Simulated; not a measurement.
The numbers below are computed, except where a source is named.
Species: Es V. Configuration: [Rn] 5f9 (the NIST ground configuration). Level of theory: non-relativistic Kohn-Sham, r2SCAN, spin-polarised, spherical densities, point nucleus; open shells are filled with parallel spins first (spin-orbit coupling, left out, can overturn this in heavy ions); meta-GGA in the generalised Kohn-Sham scheme; relativity is left out, which matters for an element this heavy (a radial shooting solver on a logarithmic mesh with Libxc functionals).

Normalised radial functions P(r) = r R(r), r in bohr:

| r | 6p up |
|---|---|
| 0.001255 | 0.0016 |
| 0.001965 | 0.0037 |
| 0.0031 | 0.0086 |
| 0.004852 | 0.0194 |
| 0.007595 | 0.0412 |
| 0.01198 | 0.0816 |
| 0.01875 | 0.1381 |
| 0.02935 | 0.1794 |
| 0.04631 | 0.1182 |
| 0.07249 | -0.1014 |
| 0.1144 | -0.2453 |
| 0.179 | 0.0837 |
| 0.2802 | 0.3292 |
| 0.4421 | -0.2949 |
| 0.6919 | -0.3478 |
| 1.083 | 0.6572 |
| 1.709 | 0.8787 |
| 2.674 | 0.3088 |
| 4.219 | 0.0262 |
| 6.604 | 0.0003 |

6p up: eigenvalue -64.229 eV, 4 radial nodes at r = 0.0606, 0.166, 0.371, 0.819 bohr, <r> = 1.60 bohr, 90 % of the charge inside 2.27 bohr.

Timing: the calculation behind this took 0.37 s of wall time on one thread (processor not recorded).
